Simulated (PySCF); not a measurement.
Geometry:
```tsv
atom	x (Å)	y (Å)	z (Å)
C1	2.407	0.631	0.682
O2	1.113	0.272	0.327
C3	1.006	-0.309	-0.954
B4	-0.524	-0.641	-1.268
O5	-1.335	0.663	-1.169
C6	-1.893	1.020	-0.088
C7	-2.037	0.193	1.022
C8	-1.631	-1.129	0.864
O9	-1.062	-1.579	-0.176
H10	3.091	-0.242	0.705
H11	2.381	1.077	1.687
H12	2.840	1.374	-0.019
H13	1.407	0.380	-1.729
H14	1.620	-1.234	-1.016
H15	-0.737	-1.147	-2.351
H16	-2.319	2.035	-0.092
H17	-2.536	0.533	1.927
H18	-1.842	-1.878	1.643
```

Geometry: PBE0-D3(BJ)/def2-SVP; GIAO absolute shieldings from PySCF 2.14, gas phase, non-relativistic, averaged over equivalent atoms.

At PBE0/pcSseg-1 (198 basis functions, 110 s wall time on 1 thread of an Intel Xeon, shared host):
```tsv
atoms	σ (ppm)
C6	-2.6
C8	-2.5
C7	78.4
C3	109.8
C1	122.4
O5	54.8
O9	56.3
O2	324.8
B4	96.5
H16	23.61
H18	23.62
H17	26.05
H15	27.31
H10/H11/H12	28.05
H14	28.56
H13	28.63
```

Question: Predict the values at mPW1PW91/pcSseg-1 on the same geometry.

Answer: 
```csv
atoms,σ at mPW1PW91/pcSseg-1,change
C6,-3.6,-1.0
C8,-3.5,-1.0
C7,77.7,-0.7
C3,109.3,-0.5
C1,121.6,-0.8
O5,54.6,-0.2
O9,56.1,-0.2
O2,324.3,-0.5
B4,96.4,-0.1
H16,23.66,+0.05
H18,23.68,+0.06
H17,26.11,+0.06
H15,27.39,+0.08
H10/H11/H12,28.11,+0.06
H14,28.62,+0.06
H13,28.69,+0.06
```

The largest change is at C8 (aldehyde carbonyl carbon). Cost: 198 basis functions, 84 s wall time on 1 thread of an Intel Xeon, shared host. The order of the carbon signals is the same at both levels.

A carbon bonded to boron is broadened by the quadrupolar boron nucleus and is often missing from a measured spectrum.
